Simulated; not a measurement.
Problem. Spin polarisation of the 4d7 shell in Rh2+. Start: [Kr] 4d(up 3.5, down 3.5); electrons of 4d are moved from spin down to spin up, other shells keep equal spins. All-electron calculation, non-relativistic Kohn-Sham, r2SCAN, spin-polarised, spherical densities, point nucleus; meta-GGA in the generalised Kohn-Sham scheme. Program: a radial shooting solver on a logarithmic mesh with Libxc functionals. Estimate the energy gained and the exchange splitting at a moment of 3 Bohr magnetons.

Solution. At moment 3 the spin-polarisation energy is -2.184 eV and the 4d exchange splitting 2.925 eV, that is 0.975 eV per Bohr magneton; E = -I m^2/4 would give I = 0.971 eV.

Two timed runs behind this took 0.1 s of wall time each, on one thread (processor not recorded).
